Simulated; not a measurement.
Gas-phase electronic energies from the program, PBE0-D4/def2-TZVP geometries. CBS: MP2 limit from def2 TZ/QZ plus the TZ coupled-cluster correction, frozen cores. Functionals use def2-TZVPP. One conformer a species, not always the lowest.

Consider the ligand exchange at a B–N bond: `BN=CC` + `NB(O)Cl` → `BOB(N)Cl` + `CC=N`.

```csv
level,ΔE (kJ/mol)
LDA (SPW92),34.1
PBE-D4,22.9
RPA@PBE/def2-TZVPP,-10.4
CCSD(T)/def2-SVP,-0.5
```

Q: What does CCSD(T)/CBS give? (Best estimate.)

A: Computed: -1.3 kJ/mol. The listed levels differ from it by 35.4, 24.2, -9.1, 0.8 kJ/mol.

Q: What do rigid-rotor, harmonic-oscillator terms from PBE0-D4/def2-TZVP frequencies (298.15 K, 1 bar) make of the CCSD(T)/CBS value? (Best estimate.)

A: the program gave: ΔZPE = +0.7 kJ/mol, ΔH = 0.0 kJ/mol, ΔS = 14 J/(mol·K), ΔG = -4.1 kJ/mol. Modes under 50 cm⁻¹ make the entropy rough.

Largest T1 diagnostic among the species: 0.015.

In def2-TZVPP, CCSD(T) changes the Hartree–Fock value by +17.4 kJ/mol (the triples alone add +2.6 kJ/mol) and MP2 changes it by +20.0 kJ/mol. Leaving LDA and LC-ωPBE aside and taking each functional with its dispersion term where it has one, the values, not all of them listed here, spread over 24.5 kJ/mol, from BHLYP-D4 to PBE-D4. LDA lies +10.2 kJ/mol from PBE without D4. From BLYP to BHLYP (50 % exact exchange), in def2-TZVPP and without D4, ΔE moves by −17.9 kJ/mol.

CCSD(T)/CBS has its own doubt, a few kJ/mol and more with outer-core shells, so smaller differences from it don't rank the levels.

Wall-clock times of runs on species here (7 to 10 atoms): PBE0-D4/def2-TZVPP single point (4 runs), 1.1 to 3.7 s each; BHLYP-D4/def2-TZVPP single point (4 runs), 1.1 to 3 s each; PBE0-D4/def2-TZVP relaxation (4 runs), 16 s to 2 min each; PBE0-D4/def2-TZVP vibrational analysis (4 runs), 29 s to 2.3 min each. They ran on 2 threads of Arm Neoverse V2 (where recorded). Some hosts were shared, and the program was a development build.
